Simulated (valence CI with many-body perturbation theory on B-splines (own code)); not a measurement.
**Hyperfine factors and g values of Bk XXXV**

Calculated by configuration interaction combined with many-body perturbation theory (CI+MBPT): three valence electrons over a frozen Dirac-Fock core [Kr] 4d10 4f14, radial functions for each j: 11 s, 11 p, 10 d, 8 f, 5 g, 2 h, with the one-electron correlation potential Σ1, the two-electron term Σ2, the three-electron term Σ3, Breit, model QED; selected CI, second order for the rest, scaled by the run's own slope (own B-spline code, finite nucleus).

No measured spectrum was set against this ion. As an estimate, large intervals hold to a few tenths of a per cent, small ones and those within an open d or f shell to about a per cent. The list stops below the first excitations out of the core.

A/g_I is the dipole constant over the nuclear g factor μ/I (μ in nuclear magnetons, uniformly magnetised nucleus), B/Q the quadrupole constant per barn. Both hold the static response of the core; the bare values leave it out. Large factors of s and p1/2 electrons are usually good to 5 to 10 %; those of open d and f shells near neutrality can be off by tens of per cent, and small factors of p3/2, d and f electrons come from cancelling terms and can be off by a factor of two or in sign, in half-filled shells by more. B is blank for J = 1/2, where it vanishes, and for nearly pure S terms. Energies count from the lowest level.

Levels are named by their leading jj configuration (3d3/2^4 stands for four electrons in 3d with j = 3/2), which in mixed levels can hold well under half, so a name can repeat and another be missing. Letters in brackets count levels of one name in rising energy.

| Level | E (cm⁻¹) | g | A/g_I (MHz) | A/g_I bare | B/Q (MHz/b) | B/Q bare |
| --- | --- | --- | --- | --- | --- | --- |
| (5s^2 5p1/2) J=1/2 | 0 | 0.661 | 682000 | 657000 |  |  |
| (5s 5p1/2^2) J=1/2 | 628330 | 2.124 | 1930000 | 1860000 |  |  |
| (5s^2 5p3/2) J=3/2 | 826750 | 1.331 | 40800 | 37500 | 93600 | 89000 |
| (5s 5p1/2 5p3/2) J=3/2 [a] | 1380700 | 1.645 | 408000 | 390000 | 76700 | 72900 |
| (5s 5p1/2 5p3/2) J=5/2 | 1428000 | 1.349 | 548000 | 526000 | 70500 | 67000 |
| (5s 5p1/2 5p3/2) J=3/2 [b] | 1488600 | 1.004 | 16800 | 14800 | 55800 | 53100 |
| (5s 5p1/2 5p3/2) J=1/2 | 1495000 | 1.268 | -776000 | -749000 |  |  |

The run behind this took 2 min of wall time on one thread of Arm Neoverse V1. The host was shared, so the time is rough.
